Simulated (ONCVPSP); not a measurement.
**francium: variants of one ONCV potential**

Base potential:

francium (Fr), optimised norm-conserving Vanderbilt (ONCV), made with ONCVPSP 4.0.1 (PBE, scalar-relativistic). Core [Xe] 4f14 5d10, reference 6s2 6p6 6d1. Waves: 6s: rc 2.95 bohr, ncon 4, nbas 8, qcut 4.4 1/bohr, 2 projectors, debl 3.9 Ha; 6p: rc 3.55 bohr, ncon 4, nbas 7, qcut 3 1/bohr, 3 projectors, debl 2 Ha; 6d: rc 4.00 bohr, ncon 3, nbas 6, qcut 2.4 1/bohr, 1 projector. Local part: polynomial inside 1.95 bohr (lpopt 5, dvloc0 2 Ha). Core correction: Teter function, fcfact 4, rcfact 1.6.

Cutoffs, loose and tight: the cutoffs (Ha) at which the residual kinetic energy of the hardest occupied pseudo-wave falls to 1 and 0.1 mHa per electron. They do not see the model core or the augmentation charge, which bear on the density cutoff. Test errors are all-electron minus pseudo excitation energies from the reference, over the configurations 6s2 6p6 6d0 7s1; 6s2 6p6 6d0; 6s2 6p6 6d0 7s0.5; 6s1 6p6 6d0 7s1. A dash means not determined; rows that change the core or the reference have their own tests. The largest error is taken over the tests solved by every variant that gives reliable tests at all: 6s2 6p6 6d0; 6s2 6p6 6d0 7s0.5; 6s2 6p6 6d0 7s1.

```tsv
change	outcome	cutoff, loose	cutoff, tight	bound ghosts	GHOST(+) flags above zero	largest test error (meV)
base	generated	5.9 Ha	7.2 Ha	none	s, p	+31
d: nbas 7	generated	5.9 Ha	7.2 Ha	none	s, p	+31
local potential polynomial inside 2.60 bohr (lpopt 5, dvloc0 0 Ha)	generated	5.9 Ha	7.2 Ha	none	s	+14
p: ncon 5, nbas 8	generated	5.9 Ha	7.2 Ha	none	s	+31
```

Task: What comes out with this change to the base: s: qcut 4?

Result: outcome: generated; cutoff, loose: 5.1 Ha; cutoff, tight: 6.4 Ha; bound ghosts: none; GHOST(+) flags above zero: s, p; largest test error (meV): +40.

Task: What comes out with this change to the base: s: qcut 5.3?

Result: outcome: generated; cutoff, loose: 7.3 Ha; cutoff, tight: 9.0 Ha; bound ghosts: none; GHOST(+) flags above zero: s, p; largest test error (meV): +5.8.

Task: What comes out with this change to the base: all radii but the core radius scaled by about 1.13 (s 3.34, p 4.02, d 4.52 bohr); local potential polynomial inside 2.20 bohr (lpopt 5, dvloc0 2 Ha)?

Result: outcome: generated, projector energies reset by the program; cutoff, loose: 4.6 Ha; cutoff, tight: 6.2 Ha; bound ghosts: none; GHOST(+) flags above zero: s; largest test error (meV): -4.2.

Cost: 7 timed runs behind this needed 5 to 5.3 s of wall time each (median 5.1 s), on one thread (processor not recorded).
